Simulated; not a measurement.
Computed with an electronic-structure code on PBE0-D4/def2-TZVP structures; ΔE is electronic, products minus reactants. CBS: MP2 limit from def2 TZ/QZ plus the TZ coupled-cluster correction, frozen cores. This one scheme is used for every species. Functionals use def2-TZVPP. Scalar relativity is left out up to krypton.

`Cl[BH][ZnH]` + `C#C` → `C#C[BH][ZnH]` + HCl  (formal exchange of groups at a B–Cl bond)

```
             level  ΔE (kJ/mol)  difference from CCSD(T)/CBS
       LDA (SPW92)         23.9                        -12.4
           BLYP-D4         24.3                        -12.0
           ωB97M-V         35.3                         -1.0
          PBE-QIDH         33.1                         -3.2
              PBE0         28.9                         -7.4
             BHLYP         30.9                         -5.4
RPA@PBE/def2-TZVPP         34.6                         -1.7
     HF/def2-TZVPP         35.7                         -0.6
    MP2/def2-TZVPP         35.6                         -0.7
    MP2/def2-QZVPP         36.6                          0.3
       CCSD(T)/CBS         36.3                            0
```

Largest T1 diagnostic among the species: 0.016.

From BLYP to BHLYP (50 % exact exchange), in def2-TZVPP and without D4, ΔE moves by +5.2 kJ/mol. Leaving LDA and LC-ωPBE aside and taking each functional with its dispersion term where it has one, the values, not all of them listed here, spread over 14.8 kJ/mol, from B97M-V to ωB97X-V.

CCSD(T)/CBS has its own doubt, a few kJ/mol, so smaller differences from it don't rank the levels.

Wall times of runs on species here (2 to 7 atoms): CCSD(T)/def2-TZVPP single point (2 runs), 0.25 to 1.1 s each; LC-wPBE/def2-TZVPP single point (2 runs), 2 to 2.8 s each; wB97M-V/def2-TZVPP single point (4 runs), 0.8 to 12 s each; PBE0-D4/def2-TZVP vibrational analysis (4 runs), 1.5 s to 1.8 min each. They ran on 2 threads of Arm Neoverse V1 or Arm Neoverse V2 (where recorded). Some hosts were shared with other jobs. The program was a development build.
